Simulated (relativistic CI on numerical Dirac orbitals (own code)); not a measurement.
## Inner-shell lines of Ge XVII

Calculated at this level of theory: Dirac-Coulomb-Breit CI, KLI orbitals optimised for each configuration, QED by a radiative potential, valence Slater integrals scaled by 0.85 (own radial code, finite nucleus).

Configurations in the expansion (outside the closed core 1s2 2p6): 2s2 3s2 3p4, 2s 3s2 3p5, 2s 3s2 3p4 4p, 2s 3s 3p6, 2s 3s 3p5 4p, 2s2 3s 3p5. Levels of other configurations are missing.

The table holds the strongest lines. The upper levels have an inner-shell vacancy. Auger decay, open to those above the ionisation limit, is not computed, and radiative decays to configurations outside the model are missing too. Absolute energies can be off by a few tenths of a per cent, so close lines can change order. LS names give the leading component, which can be well under half, for lower levels too. Brackets number the levels in order of energy.

```csv
λ (Å),Upper,Lower,A (s⁻¹),gA (s⁻¹)
8.91996,2s 3s2 3p5 1P°_1 [13],2s2 3s2 3p4 1S_0 [5],5.05e+12,1.52e+13
8.90966,2s 3s2 3p5 3P°_2 [10],2s2 3s2 3p4 1D_2 [4],1.56e+12,7.79e+12
8.90889,2s 3s 3p6 1S_0 [15],2s2 3s 3p5 1P°_1 [9],1.88e+13,1.88e+13
8.90007,2s 3s2 3p5 3P°_1 [11],2s2 3s2 3p4 1D_2 [4],7.36e+12,2.21e+13
8.88589,2s 3s2 3p5 3P°_2 [10],2s2 3s2 3p4 3P_1 [3],4.11e+12,2.06e+13
8.87635,2s 3s2 3p5 3P°_1 [11],2s2 3s2 3p4 3P_1 [3],2.18e+12,6.55e+12
8.86933,2s 3s2 3p5 3P°_1 [11],2s2 3s2 3p4 3P_0 [2],4.81e+12,1.44e+13
8.86132,2s 3s2 3p5 1P°_1 [13],2s2 3s2 3p4 1D_2 [4],1.72e+13,5.17e+13
8.85919,2s 3s 3p6 3S_1 [14],2s2 3s 3p5 3P°_1 [7],7.74e+12,2.32e+13
8.85263,2s 3s2 3p5 3P°_2 [10],2s2 3s2 3p4 3P_2 [1],1.02e+13,5.12e+13
8.84465,2s 3s2 3p5 3P°_0 [12],2s2 3s2 3p4 3P_1 [3],1.53e+13,1.53e+13
8.84316,2s 3s2 3p5 3P°_1 [11],2s2 3s2 3p4 3P_2 [1],8.59e+12,2.58e+13
8.83781,2s 3s2 3p5 1P°_1 [13],2s2 3s2 3p4 3P_1 [3],1.75e+12,5.25e+12
8.83656,2s 3s 3p6 3S_1 [14],2s2 3s 3p5 3P°_2 [6],1.28e+13,3.85e+13
7.26978,2s 3s 3p5 4p 5D_3 [59],2s2 3s 3p5 3P°_2 [6],8.24e+11,5.77e+12
7.25738,2s 3s 3p5 4p 3D_3 [63],2s2 3s 3p5 3P°_2 [6],2.04e+12,1.43e+13
7.25328,2s 3s 3p5 4p 3P_2 [64],2s2 3s 3p5 3P°_2 [6],2.95e+12,1.48e+13
7.25325,2s 3s 3p5 4p 3S_1 [65],2s2 3s 3p5 3P°_2 [6],3.72e+12,1.12e+13
7.25026,2s 3s 3p5 4p 5P_3 [67],2s2 3s 3p5 3P°_2 [6],9.37e+11,6.56e+12
7.24881,2s 3s2 3p4 4p 3F°_3 [39],2s2 3s2 3p4 1D_2 [4],1.51e+12,1.06e+13
7.24643,2s 3s2 3p4 4p 3D°_3 [20],2s2 3s2 3p4 3P_2 [1],1.76e+12,1.23e+13
7.24471,2s 3s2 3p4 4p 3P°_2 [21],2s2 3s2 3p4 3P_2 [1],1.79e+12,8.97e+12
7.24457,2s 3s2 3p4 4p 3P°_2 [32],2s2 3s2 3p4 3P_1 [3],8.87e+11,4.44e+12
7.24371,2s 3s2 3p4 4p 3P°_1 [22],2s2 3s2 3p4 3P_2 [1],3.18e+12,9.53e+12
7.24351,2s 3s2 3p4 4p 3P°_0 [34],2s2 3s2 3p4 3P_1 [3],4.19e+12,4.19e+12
7.23921,2s 3s2 3p4 4p 3D°_1 [33],2s2 3s2 3p4 3P_0 [2],3.51e+12,1.05e+13
7.23907,2s 3s2 3p4 4p 3D°_2 [24],2s2 3s2 3p4 3P_2 [1],2.65e+12,1.33e+13
7.23839,2s 3s2 3p4 4p 3D°_2 [37],2s2 3s2 3p4 3P_1 [3],2.94e+12,1.47e+13
7.23779,2s 3s2 3p4 4p 1F°_3 [45],2s2 3s2 3p4 1D_2 [4],3.35e+12,2.34e+13
7.23624,2s 3s2 3p4 4p 3D°_3 [25],2s2 3s2 3p4 3P_2 [1],2.72e+12,1.91e+13
7.23535,2s 3s2 3p4 4p 3D°_1 [38],2s2 3s2 3p4 3P_1 [3],1.72e+12,5.16e+12
7.23329,2s 3s2 3p4 4p 1P°_1 [57],2s2 3s2 3p4 1S_0 [5],4.23e+12,1.27e+13
7.23041,2s 3s2 3p4 4p 1D°_2 [50],2s2 3s2 3p4 1D_2 [4],4.07e+12,2.04e+13
7.22402,2s 3s 3p5 4p 3D_3 [76],2s2 3s 3p5 3P°_2 [6],1.00e+12,7.01e+12
7.21715,2s 3s2 3p4 4p 3P°_1 [53],2s2 3s2 3p4 1D_2 [4],1.62e+12,4.85e+12
```

Time and hardware: the run behind this took 0.45 s (wall time) on one thread (processor not recorded).
